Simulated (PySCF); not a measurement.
# Sg⁸⁸⁺: ionisation energy

Sg⁸⁸⁺ [Ar] (1S) → Sg⁸⁹⁺ [Ne] 3s2 3p5 (2P), as a difference of total energies. All numbers are calculated (PySCF 2.14, the spin-free X2C one-electron Hamiltonian (Gaussian nucleus), in an even-tempered Gaussian basis (16 s from 36 bohr⁻², ratio 2.5; 13 p from 46 bohr⁻², ratio 2.5; 4 d from 180 bohr⁻², ratio 2.7; 4 f from 270 bohr⁻², ratio 2.7)). Correlated levels: outer shells: 1s2 frozen; virtual orbitals above 40 to 60 times the deepest correlated orbital energy dropped. The calculations carry no spin-orbit coupling.

| method | ionisation energy (eV) |
| --- | --- |
| UHF | 14205.1 |
| MP2 (outer shells) | 14206.6 |
| SCS-MP2 (outer shells) | 14206.4 |
| CCSD (outer shells) | 14206.6 |
| CCSD(T) (outer shells) | 14206.6 |

A first-order spin-orbit estimate (lowest level to lowest level, LS coupling) adds -600.6 eV.

Breit and QED terms and the two-electron picture change are absent.

For comparison: 13600 ± 300 eV (theoretical estimate listed by NIST; NIST Atomic Spectra Database, ionization energies).
